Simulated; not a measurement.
The numbers below are computed, except where a source is named.
All-electron atom: Pu II in [Rn] 5f3 6d3 7s1 (not the ground configuration). Code: a radial shooting solver on a logarithmic mesh with Libxc functionals. Model: Dirac Kohn-Sham, PBE, spin-unpolarised, spherical densities, finite nucleus; open shells fill j = l - 1/2 first; Fermi nuclear charge, rms radius 5.8948 fm.

Normalised radial functions P(r) = r R(r) (large component), r in bohr:

r,6p1/2,6p3/2
0.001178,0.0147,0.0018
0.001371,0.0169,0.0024
0.001609,0.0196,0.0032
0.001888,0.0229,0.0043
0.002198,0.0265,0.0057
0.002579,0.0310,0.0075
0.003027,0.0364,0.0099
0.003552,0.0428,0.0131
0.004135,0.0499,0.0169
0.004852,0.0588,0.0220
0.005694,0.0691,0.0285
0.006629,0.0805,0.0362
0.007779,0.0941,0.0462
0.009129,0.1093,0.0583
0.01071,0.1258,0.0727
0.01247,0.1421,0.0884
0.01464,0.1589,0.1067
0.01718,0.1737,0.1259
0.01999,0.1838,0.1436
0.02346,0.1874,0.1596
0.02754,0.1800,0.1694
0.03231,0.1580,0.1692
0.03762,0.1204,0.1555
0.04415,0.0621,0.1232
0.0518,-0.0136,0.0703
0.06031,-0.0950,0.0026
0.07077,-0.1781,-0.0802
0.08305,-0.2396,-0.1608
0.09746,-0.2577,-0.2191
0.1135,-0.2180,-0.2331
0.1332,-0.1109,-0.1875
0.1563,0.0476,-0.0776
0.1819,0.2090,0.0681
0.2135,0.3336,0.2220
0.2505,0.3544,0.3187
0.294,0.2397,0.3063
0.3422,0.0215,0.1769
0.4016,-0.2534,-0.0527
0.4713,-0.4699,-0.2997
0.5487,-0.5303,-0.4586
0.6439,-0.3926,-0.4671
0.7556,-0.0742,-0.2871
0.8867,0.3290,0.0362
1.032,0.6777,0.3872
1.211,0.9123,0.6990
1.422,0.9693,0.8758
1.655,0.8757,0.8953
1.942,0.6813,0.7855
2.279,0.4612,0.6002
2.674,0.2717,0.4023
3.113,0.1436,0.2432
3.654,0.0628,0.1246
4.288,0.0229,0.0544
4.991,0.0073,0.0209
5.858,0.0017,0.0063
6.874,0.0003,0.0015
8.067,0.0000,0.0003
9.391,0.0000,0.0000
11.02,0.0000,0.0000

6p1/2: eigenvalue -43.716 eV, 4 radial nodes at r = 0.0504, 0.149, 0.347, 0.779 bohr, <r> = 1.53 bohr, 90 % of the charge inside 2.19 bohr. 6p3/2: eigenvalue -32.414 eV, 4 radial nodes at r = 0.0606, 0.170, 0.388, 0.873 bohr, <r> = 1.75 bohr, 90 % of the charge inside 2.51 bohr.

Timing: the run behind this took 0.27 s on one thread (processor not recorded).
